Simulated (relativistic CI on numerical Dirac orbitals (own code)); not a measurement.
**Inner-shell lines of Au⁶⁴⁺**

Computed by Dirac-Coulomb-Breit CI, KLI orbitals optimised for each configuration, QED by a radiative potential, unscaled Slater integrals (own radial code, finite nucleus).

Configurations in the expansion (outside the closed core 1s2 2p6): 2s2 3s2 3p3, 2s 3s2 3p4, 2s 3s2 3p3 4p, 2s 3s 3p4 4p, 2s2 3s 3p4, 2s 3s 3p5. Levels of other configurations are missing.

The table holds the strongest lines. The upper levels have an inner-shell vacancy. Auger decay, open to those above the ionisation limit, is not computed, and radiative decays to configurations outside the model are missing too. Absolute energies can be off by a few tenths of a per cent, so close lines can change order. LS names give the leading component, which can be well under half, for lower levels too. Brackets number the levels in order of energy.

```
 E (eV)                      Upper                    Lower   A (s⁻¹)  gA (s⁻¹)
11864.3     2s 3s2 3p4 4P_5/2 [14]  2s2 3s2 3p3 2D°_5/2 [3]  3.47e+14  2.08e+15
11872.8     2s 3s2 3p4 2D_5/2 [19]  2s2 3s2 3p3 2P°_3/2 [8]  5.09e+14  3.05e+15
11872.9     2s 3s2 3p4 2S_1/2 [16]  2s2 3s2 3p3 2P°_1/2 [4]  7.72e+14  1.54e+15
11872.9     2s 3s2 3p4 2P_3/2 [15]  2s2 3s2 3p3 2D°_5/2 [3]  6.38e+14  2.55e+15
11877.6     2s 3s2 3p4 4P_5/2 [14]  2s2 3s2 3p3 4S°_3/2 [2]  4.07e+14  2.44e+15
12337.3     2s 3s 3p5 2P°_3/2 [22]    2s2 3s 3p4 2S_1/2 [6]  3.14e+14  1.26e+15
12350.2     2s 3s2 3p4 4P_5/2 [14]  2s2 3s2 3p3 2P°_3/2 [1]  1.73e+14  1.04e+15
12354.7     2s 3s2 3p4 2D_3/2 [20]  2s2 3s2 3p3 2P°_1/2 [4]  3.20e+14  1.28e+15
12358.8     2s 3s2 3p4 2P_3/2 [15]  2s2 3s2 3p3 2P°_3/2 [1]  9.65e+14  3.86e+15
12359.5     2s 3s 3p5 4P°_5/2 [21]    2s2 3s 3p4 4P_5/2 [5]  4.92e+14  2.95e+15
12367.1     2s 3s2 3p4 2D_5/2 [19]  2s2 3s2 3p3 2D°_5/2 [3]  4.75e+14  2.85e+15
12369.2     2s 3s2 3p4 4P_3/2 [17]  2s2 3s2 3p3 4S°_3/2 [2]  4.04e+14  1.62e+15
12372.8     2s 3s2 3p4 2D_3/2 [20]  2s2 3s2 3p3 2D°_5/2 [3]  6.71e+14  2.68e+15
12373.9     2s 3s 3p5 4P°_3/2 [27]   2s2 3s 3p4 2D_5/2 [10]  7.40e+14  2.96e+15
12376.2     2s 3s2 3p4 2P_1/2 [18]  2s2 3s2 3p3 4S°_3/2 [2]  8.00e+14  1.60e+15
12376.9     2s 3s2 3p4 2S_1/2 [16]  2s2 3s2 3p3 2P°_3/2 [1]  4.94e+14  9.88e+14
12380.6     2s 3s 3p5 2P°_3/2 [22]    2s2 3s 3p4 4P_5/2 [5]  7.11e+14  2.84e+15
15409.2  2s 3s 3p4 4p 4D°_7/2 [52]    2s2 3s 3p4 4P_5/2 [5]  1.80e+14  1.44e+15
15412.0  2s 3s 3p4 4p 4P°_3/2 [67]    2s2 3s 3p4 2S_1/2 [6]  1.81e+14  7.26e+14
15424.4  2s 3s2 3p3 4p 2D_5/2 [30]  2s2 3s2 3p3 2P°_3/2 [1]  1.89e+14  1.14e+15
15430.7  2s 3s 3p4 4p 4P°_3/2 [55]    2s2 3s 3p4 4P_5/2 [5]  1.69e+14  6.75e+14
15432.9  2s 3s2 3p3 4p 2F_7/2 [44]  2s2 3s2 3p3 2D°_5/2 [3]  1.90e+14  1.52e+15
15435.4  2s 3s2 3p3 4p 4D_3/2 [48]  2s2 3s2 3p3 2P°_1/2 [4]  1.93e+14  7.71e+14
15435.7  2s 3s2 3p3 4p 4P_5/2 [41]  2s2 3s2 3p3 4S°_3/2 [2]  1.53e+14  9.20e+14
15602.3  2s 3s 3p4 4p 4D°_7/2 [82]    2s2 3s 3p4 4P_5/2 [5]  9.23e+13  7.39e+14
15610.2  2s 3s 3p4 4p 4S°_3/2 [83]    2s2 3s 3p4 4P_5/2 [5]  1.95e+14  7.79e+14
15612.7  2s 3s 3p4 4p 2P°_3/2 [90]    2s2 3s 3p4 2S_1/2 [6]  1.79e+14  7.16e+14
15617.4  2s 3s 3p4 4p 4P°_5/2 [84]    2s2 3s 3p4 4P_5/2 [5]  2.61e+14  1.57e+15
15625.8  2s 3s 3p4 4p 4D°_7/2 [85]    2s2 3s 3p4 4P_5/2 [5]  1.66e+14  1.33e+15
15626.0  2s 3s2 3p3 4p 2D_5/2 [36]  2s2 3s2 3p3 2P°_3/2 [1]  2.84e+14  1.71e+15
15635.0  2s 3s2 3p3 4p 2D_5/2 [64]  2s2 3s2 3p3 2D°_5/2 [3]  2.24e+14  1.34e+15
15635.9  2s 3s2 3p3 4p 4P_3/2 [58]  2s2 3s2 3p3 4S°_3/2 [2]  2.49e+14  9.95e+14
15636.5  2s 3s2 3p3 4p 4P_5/2 [59]  2s2 3s2 3p3 4S°_3/2 [2]  1.88e+14  1.13e+15
15636.7  2s 3s2 3p3 4p 2F_7/2 [65]  2s2 3s2 3p3 2D°_5/2 [3]  2.07e+14  1.66e+15
15637.1  2s 3s2 3p3 4p 2P_3/2 [38]  2s2 3s2 3p3 2P°_3/2 [1]  1.84e+14  7.37e+14
```

Run time: the run behind this took 0.69 s (wall time) on one thread (processor not recorded).
